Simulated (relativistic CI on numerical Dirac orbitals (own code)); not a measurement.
Calculated at this level of theory: Dirac-Coulomb-Breit CI, orbitals from a KLI potential per configuration, model QED (radiative potential, 1s self-energy scaled to tabulated hydrogen-like ionisation energies), unscaled Slater integrals (own radial code, finite nucleus).

The strongest absorption lines from the ground level of an ion, among the configurations computed and to levels below about 1440 eV (vacuum wavelength in nm, gf): 1.4689 (0.0025), 1.4863 (0.011), 1.5121 (0.0026), 1.9080 (0.79), 1.9118 (1.4), 1.9656 (0.0077), 1.9928 (0.59), 2.0846 (0.17).

(1) Which ion is it?
A. Pt LVI
B. Th LXVIII
C. Cm LXXIV
D. Th LXX

## Answers

(1) B. Th LXVIII has 23 electrons and the ground level 3s²3p⁶3d⁵ ²D5/2; the strongest line goes to 3s²3p⁵3d⁶ ²D°5/2. The pattern of lines fixes the number of electrons, and along that sequence the line energies rise steadily with the charge (about as its square where n changes within one kind of shell, about linearly where n is kept but much faster in heavy ions where fine structure, which grows about as Z⁴, sets the gap, and irregularly where shells cross), which fixes Z. Configurations outside the model, such as inner-shell arrays, can give stronger lines. At this charge energies of transitions that change n are usually good to better than 1 %, and those within a shell (Δn = 0) to a few per cent.

LS names give the leading component of a level, which can be under half, so a name can repeat, a term be missing and a line seem to break the LS rules.

The calculation behind this took 1.5 s (wall time) on one thread (processor not recorded).
